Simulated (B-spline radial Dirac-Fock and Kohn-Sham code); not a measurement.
## X-ray scattering factor of Es¹⁷⁺

System: the Es¹⁷⁺ ion in the configuration [Xe] 4f14 5d10 5f2 6s2.

The run's input, task.json:

```json
{"items": [{
  "Z": 99,
  "q": 17,
  "cfg": [[1, 0, 2], [2, 0, 2], [2, 1, 6], [3, 0, 2], [3, 1, 6], [3, 2, 10], [4, 0, 2], [4, 1, 6], [4, 2, 10], [4, 3, 14], [5, 0, 2], [5, 1, 6], [5, 2, 10], [5, 3, 2], [6, 0, 2]],
  "A": 252,
  "rrms": 5.8505,
  "do": ["scatter"],
  "s": [0.0, 0.05, 0.1, 0.15, 0.2, 0.25, 0.3, 0.35, 0.4, 0.45, 0.5, 0.6, 0.7, 0.8, 0.9, 1.0, 1.1, 1.2, 1.4, 1.6, 1.8, 2.0, 2.5, 3.0, 3.5, 4.0, 5.0, 6.0],
  "pz": [0, 0.1, 0.2, 0.3, 0.4, 0.5, 0.6, 0.8, 1.0, 1.2, 1.4, 1.6, 1.8, 2.0, 2.5, 3.0, 4.0, 5.0, 7.0, 10.0, 15.0, 20.0, 30.0, 40.0, 60.0, 100.0],
  "hv_scatter": [1000, 5000, 8047.8, 10000, 30000, 200000, 500000, 1000000]
}]}
```

Run with: `python xray_run.py task.json out`

Calculated with a B-spline atomic structure program, using Dirac-Fock densities. f₀ is the Fourier transform of the spherical electron density, S the Waller-Hartree incoherent function, and s = sin θ/λ.

```csv
s (Å⁻¹),f₀,S
0,82.000,0.000
0.05,81.682,0.305
0.1,80.743,1.179
0.15,79.233,2.509
0.2,77.225,4.144
0.25,74.814,5.937
0.3,72.104,7.775
0.35,69.197,9.590
0.4,66.193,11.359
0.45,63.176,13.082
0.5,60.215,14.772
0.6,54.654,18.078
0.7,49.739,21.265
0.8,45.508,24.288
0.9,41.889,27.143
1,38.771,29.843
1.1,36.041,32.382
1.2,33.602,34.737
1.4,29.347,38.837
1.6,25.699,42.228
1.8,22.582,45.151
2,19.997,47.787
2.5,15.671,53.587
3,13.325,58.459
3.5,11.651,62.318
4,10.098,65.245
5,7.423,69.310
6,5.778,72.104
```

f₀ starts at the number of electrons, 82, and has fallen to half at s ≈ 0.93 Å⁻¹. The sum of ⟨r²⟩ over the electrons is 17.36 bohr².
